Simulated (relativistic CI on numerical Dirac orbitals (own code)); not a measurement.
Og⁸⁶⁺: computed level list

These numbers are calculated, not measured: Dirac-Coulomb-Breit CI, separate exchange-only KLI orbitals for each configuration, model QED, unscaled Slater integrals (own radial code, finite nucleus).

Configurations in the expansion (outside the closed core [Ar] 3d10): 4s2 4p2, 4s2 4p 4d, 4s 4p3, 4s2 4d2, 4s2 4p 4f, 4p4, 4s 4p2 4d, 4s2 4f2, 4s 4p2 4f, 4s2 4d 4f, 4p2 4d2, 4s 4p 4d2, 4p2 4f2, 4p3 4d, 4s 4p 4d 4f, 4s2 4p 5s, 4s2 4d 5s, 4p3 4f, 4s 4p 4f2, 4s2 4f 5s, 4s2 4p 5p, 4p2 4d 4f, 4s 4p 4d 5s, 4s2 4p 5d, 4p3 5s, 4s 4p2 5s, 4s2 4p 5f, 4s 4p 4f 5s, 4s2 4p 5g, 4s2 5s2, 4s 4p2 5p, 4p2 4d 5s, 4s2 4p 6s, 4p2 4f 5s, 4s 4p2 5d, 4s2 4p 6p. Levels of other configurations are missing.

The lowest level is 4s2 4p2 3P_0, with 67 % of that term; Hund's rules for 4s2 4p2 give 3P with J = 0, in agreement.

```csv
No.,Configuration,Term,J,E (Ry),%,Next component (%),Landé g,Lifetime (s)
1,4s2 4p2,3P,0,0.000,67,33 1S,,
2,4s2 4p2,3P,1,96.358,100,,1.486,9.18e-11
3,4s2 4p2,1D,2,96.869,66,34 3P,1.149,2.24e-10
4,4s 4p3,3P°,2,112.717,49,23 5S°,1.489,1.01e-11
5,4s 4p3,1P°,1,114.649,31,28 3D°,1.124,2.63e-14
6,4s2 4p 4d,3F°,2,119.760,75,20 1D°,0.746,1.19e-11
7,4s2 4p 4d,3D°,1,122.617,48,31 1P°,0.835,8.91e-15
8,4s 4p2 4d,3D,1,136.342,49,33 5F,0.474,4.62e-12
9,4s 4p2 4d,3D,2,136.964,30,17 3F,1.093,4.09e-12
10,4s2 4p 4d,3P°,2,137.435,48,35 3D°,1.276,2.86e-13
11,4s2 4p 4d,3F°,3,137.640,46,31 1F°,1.095,3.34e-13
12,4s 4p2 4d,3D,3,153.664,39,16 5D,1.320,3.35e-13
13,4s 4p2 4d,3D,2,154.810,26,24 3F,1.040,3.08e-13
14,4s2 4p 4f,3G,3,161.717,73,19 1F,0.808,4.51e-13
15,4s2 4p 4f,3F,2,162.771,45,32 1D,0.875,4.53e-13
16,4s2 4p 4f,3D,3,167.602,53,30 3F,1.190,9.28e-13
17,4s2 4p 4f,3G,4,167.685,42,33 1G,1.068,1.16e-12
18,4s 4p2 4f,3F°,2,178.371,47,30 5G°,0.647,3.83e-13
19,4s 4p2 4f,3F°,3,178.648,30,16 3G°,1.041,4.41e-13
20,4s 4p2 4f,3F°,4,183.959,41,17 5D°,1.238,1.08e-12
21,4s 4p2 4f,3F°,3,184.569,26,23 1F°,1.013,9.45e-13
22,4s2 4p2,3P,2,193.780,66,34 1D,1.315,1.02e-11
23,4s2 4p2,1S,0,195.059,67,33 3P,,1.61e-11
24,4s 4p3,3D°,2,208.193,50,47 5S°,1.542,6.83e-14
25,4s 4p3,3D°,3,209.588,99,1 4s2 4p 4d 3D°,1.312,8.01e-14
26,4s 4p3,3P°,0,210.236,95,4 4s2 4p 4d 3P°,,3.51e-14
27,4s 4p3,3P°,1,211.542,35,25 3S°,1.301,1.95e-14
28,4s 4p3,1D°,2,211.568,72,13 3D°,1.085,1.50e-14
29,4s 4p3,3P°,1,211.827,31,30 3S°,1.320,1.29e-14
30,4s2 4p 4d,3D°,2,218.492,49,20 1D°,1.046,1.01e-14
31,4s2 4p 4d,3F°,3,218.684,51,38 1F°,1.059,1.55e-14
32,4s2 4p 4d,3P°,0,218.799,95,4 4s 4p3 3P°,,1.26e-14
33,4s2 4p 4d,3P°,1,218.816,53,37 3D°,1.072,1.20e-14
34,4p4,3P,2,227.932,59,29 1D,1.300,1.89e-14
35,4p4,1S,0,229.147,56,29 3P,,1.95e-14
36,4s 4p2 4d,5D,1,231.244,48,24 5F,1.085,6.18e-13
37,4s 4p2 4d,5D,0,231.288,76,15 3P,,1.29e-13
38,4s 4p2 4d,5F,2,231.324,42,23 3F,1.051,8.23e-14
39,4s 4p2 4d,5F,3,231.747,39,35 3F,1.100,3.44e-13
40,4s 4p2 4d,3G,4,233.019,34,27 3F,1.127,3.29e-12
41,4s2 4p 4d,3F°,4,233.188,99,,1.234,2.84e-11
42,4s 4p2 4d,3F,2,234.032,60,13 3P,0.924,2.07e-14
43,4s2 4p 4d,1D°,2,234.069,44,43 3P°,1.205,4.28e-13
44,4s 4p2 4d,1F,3,234.358,29,26 3G,1.039,1.45e-14
45,4s 4p2 4d,3D,1,234.576,29,16 1P,1.021,1.38e-14
46,4s 4p2 4d,3D,2,234.843,32,21 3P,1.328,1.08e-14
47,4s 4p2 4d,3D,1,234.922,32,25 5P,1.378,1.34e-14
48,4s 4p2 4d,3D,3,234.931,26,26 3F,1.140,1.33e-14
49,4s2 4p 4d,3D°,3,235.592,67,30 1F°,1.213,1.70e-13
50,4s2 4p 4d,1P°,1,236.119,61,27 3P°,1.072,2.49e-13
51,4s 4p2 4d,3D,1,236.800,35,27 1P,1.008,6.87e-15
52,4s 4p2 4d,3F,2,236.944,29,25 1D,0.997,7.02e-15
53,4s 4p2 4d,3P,0,237.171,68,17 1S,,7.62e-15
54,4s2 4d2,3F,2,243.318,63,24 1D,0.788,6.00e-15
55,4s2 4d2,3P,0,244.715,57,34 1S,,5.91e-15
56,4s 4p2 4d,5D,4,247.196,46,34 5F,1.371,1.93e-12
57,4s 4p2 4d,3G,5,248.710,65,35 5F,1.251,1.73e-11
58,4s 4p2 4d,3P,2,248.766,34,17 5P,1.360,8.96e-14
59,4s 4p2 4d,3F,3,249.590,39,29 5P,1.294,2.00e-13
60,4s 4p2 4d,3D,3,250.182,62,13 1F,1.283,7.77e-14
61,4s 4p2 4d,3P,1,250.367,32,31 3D,1.156,2.34e-13
62,4s 4p2 4d,3F,4,250.510,38,38 1G,1.145,7.75e-14
63,4p3 4d,3D°,2,250.634,30,27 3F°,1.026,4.42e-14
64,4s 4p2 4d,1D,2,250.699,33,22 3P,1.091,7.15e-14
65,4s 4p2 4d,3D,3,251.087,43,27 3F,1.232,1.69e-14
66,4p3 4d,3P°,0,251.150,62,21 5D°,,3.60e-14
67,4s 4p2 4d,3F,4,251.415,64,21 3G,1.184,2.97e-14
68,4s 4p2 4d,3D,1,251.530,36,30 1P,0.959,3.68e-14
69,4p3 4d,3D°,1,251.570,35,27 3P°,1.062,2.95e-14
70,4p3 4d,3F°,3,251.646,27,22 1F°,1.057,2.30e-14
```

Energies count from the lowest computed level; ° marks odd parity; lifetimes are radiative, by E1, M1, E2, M2 decay to levels of this space only.

The mean weight of the leading LS term, summed over parents, in these 70 levels is 50 %, and that of the leading jj configuration (from the same eigenvectors) 97 %, so jj coupling describes them better and the LS labels are nominal.

At this charge energies of transitions that change n are usually good to better than 1 %, and those within a shell (Δn = 0) to a few per cent.

LS names give the leading component of a level, which can be under half, so a name can repeat, a term be missing and a line seem to break the LS rules.

The calculation behind this needed 2.9 s of wall time on one thread (processor not recorded).
